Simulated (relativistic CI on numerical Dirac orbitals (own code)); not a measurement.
## Slater and spin-orbit integrals, Hs¹⁰¹⁺

Method of calculation: Dirac-Coulomb-Breit CI, separate exchange-only KLI orbitals for each configuration, a model potential for QED, unscaled Slater integrals (own radial code, finite nucleus).

Slater integrals F^k, G^k are unscaled and averaged over j, outside the closed core 1s2; ζ comes from projecting the Hamiltonian with its Breit term on Σ l·s of the shell.

- 2s2.2p3: F^2(2p,2p) = 2.176e+06, ζ(2p) = 4.9387e+07 cm⁻¹; <r>(2p) = 0.04096, <r^2>(2p) = 0.00211 (bohr units).
- 2s.2p4: F^2(2p,2p) = 2.1753e+06, G^1(2s,2p) = 2.5092e+06, ζ(2p) = 4.9386e+07 cm⁻¹; <r>(2s) = 0.04225, <r^2>(2s) = 0.002187, <r>(2p) = 0.04098, <r^2>(2p) = 0.002111 (bohr units).
- 2p5: ζ(2p) = 4.9386e+07 cm⁻¹; <r>(2p) = 0.04101, <r^2>(2p) = 0.002114 (bohr units).

Averages of the first 10 configurations, taken without configuration mixing, which lowers the lowest level and can move excited configurations by several eV; other configurations of the list can lie among them:

```csv
Configuration,Parity,States,Average energy above the lowest level (eV)
2s2.2p3,odd,20,9142.0
2s.2p4,even,30,15924.7
2p5,odd,6,22815.9
2s2.2p2.3s,even,30,30173.1
2s2.2p2.3p,odd,90,32163.1
2s2.2p2.3d,even,150,33542.6
2p4.3s,even,30,43774.1
2p4.3p,odd,90,45736.9
2s.2p3.3s,odd,80,36919.1
2p4.3d,even,150,47120.0
```

Timing: the run behind this took 1 s (wall time) on one thread (processor not recorded).
